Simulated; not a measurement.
Reactions of BH₆NOSi, SMILES `NB[SiH2]O`.

Calculated with an electronic-structure code (gas phase, PBE0-D4/def2-TZVP geometries, no zero-point term in ΔE). CBS: MP2 limit from def2 TZ/QZ plus the TZ coupled-cluster correction, frozen cores. This one scheme is used for every species. Functionals use def2-TZVPP. Scalar relativity is left out up to krypton. One conformer a species, not always the lowest.

```csv
reaction,CCSD(T)/CBS(def2) (eV)
`NB[SiH2]O` + `[ZnH2]` → `O[SiH2][BH][ZnH]` + NH₃,?
`NB[SiH2]O` + NH₃ → `NB[SiH2]N` + H₂O,0.45
`NB[SiH2]O` + `BB(C)C` → `CB(C)BN` + `B[SiH2]O`,0.19
`NB[SiH2]O` → `BN` + `O[SiH]`,1.63
`NB[SiH2]O` + `CC(C)S` → `C[SiH2]BN` + `CC(O)S`,1.33
`NB[SiH2]O` + `CC1C=C1` → `NBC1C=C1` + `C[SiH2]O`,?
```

**Question.** Fill in the missing values. (Estimate.)

**Answer.** The program gave: `NB[SiH2]O` + `[ZnH2]` → `O[SiH2][BH][ZnH]` + NH₃: +1.51 eV; `NB[SiH2]O` + `CC1C=C1` → `NBC1C=C1` + `C[SiH2]O`: -0.74 eV.

Largest T1 diagnostic: 0.016, for `[ZnH2]`.

Wall times of runs on species here: PBE0-D4/def2-TZVP vibrational analysis (15 runs), 0.8 s to 3.5 min each. They ran on 2 to 4 threads of various AMD EPYC, Arm Neoverse and Intel Xeon processors (where recorded). Some shared hosts; development build.
